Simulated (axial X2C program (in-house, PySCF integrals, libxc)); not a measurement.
# Nuclear properties of CnO⁺

Computed with an axial X2C code built on PySCF integrals: two-component X2C with atomic mean-field Coulomb and Gaunt terms, Gaussian nuclei, basis Cn dyall-cv3z, O dyall-av3z with contracted cores.

R = 1.831 Å (near the PBE0 minimum at charge 1 of the determinant lowest at the starting distance; the state shown can have its own minimum elsewhere).

Input and command:
```json
{"zs": [112, 8], "q": 1, "bas": ["dyall-cv3z", "dyall-av3z"], "r0": 1.94, "levels": ["PBE0", "HF", "B3LYP", "BP86", "LDA"], "nst": 3}
```
```bash
python soeom_b.py task.json out
```

Keys: zs atomic numbers; q charge; bas basis sets; r0 starting distance in Å; levels methods; nst determinants followed.

Determinant lowest in the PBE0 search, Ω = 3/2 (⟨Sz⟩ = 0.67, ⟨Lz⟩ = 0.83 at PBE0), spin on the atoms Cn 0.15, O 0.53:

```json
{"level": "PBE0", "Eeff magnitude (GV/cm)": "469", "Ws magnitude Cn (kHz)": "796", "A∥/gI Cn (MHz)": "3540", "qzz Cn (a.u.)": "5.15", "A∥/gI O (MHz)": "115", "qzz O (a.u.)": "1.60"}
{"level": "B3LYP", "Eeff magnitude (GV/cm)": "402", "Ws magnitude Cn (kHz)": "683", "A∥/gI Cn (MHz)": "3130", "qzz Cn (a.u.)": "6.27", "A∥/gI O (MHz)": "119", "qzz O (a.u.)": "1.67"}
{"level": "BP86", "Eeff magnitude (GV/cm)": "328", "Ws magnitude Cn (kHz)": "558", "A∥/gI Cn (MHz)": "3230", "qzz Cn (a.u.)": "8.33", "A∥/gI O (MHz)": "91.2", "qzz O (a.u.)": "1.72"}
{"level": "LDA", "Eeff magnitude (GV/cm)": "310", "Ws magnitude Cn (kHz)": "527", "A∥/gI Cn (MHz)": "2810", "qzz Cn (a.u.)": "8.69", "A∥/gI O (MHz)": "87.6", "qzz O (a.u.)": "1.69"}
```

Eeff is the effective electric field on the electron electric dipole moment in this Ω state and Ws the scalar–pseudoscalar constant of the nucleus named (defined with the proton number Z and per Ω); A∥ (defined per Ω) follows by multiplying with gI = μI/(I μN); qzz is the electric field gradient, eQq0 = 234.96 MHz × Q/barn × qzz. The operators were transformed with the bare-nucleus X2C matrices; with these basis sets, hyperfine constants and field gradients can be off by tens of per cent, and where levels differ in sign neither size nor sign is settled.

(1) With gI(17O) = -0.7575, Q(17O) = -0.02558 barn (g factors from the IAEA table of nuclear moments by Stone; Q from Pyykkö, Mol. Phys. 2018), turn the PBE0 values of the first state into constants in MHz.

Each state is one determinant with collinear spin, which with several unpaired electrons need not be a pure state. With several open shells hyperfine constants can be off by a factor of several. Left out as unconverged or as another state under the same occupation: HF in at least one table. The search compared states at one distance, so a state with another bond length can lie lower. Further determinants of the search, some of them spin-mixed, are not shown.

## Answers

(1) A∥(17O) = 115 × -0.7575 = -87.1 MHz; eQq0(17O) = 234.96 × (-0.02558) × (1.60) = -9.62 MHz.

The calculation behind this (2 atoms in its input) needed 9.4 s (wall time) on one thread of Arm Neoverse V1. The host was shared, so the time is rough.
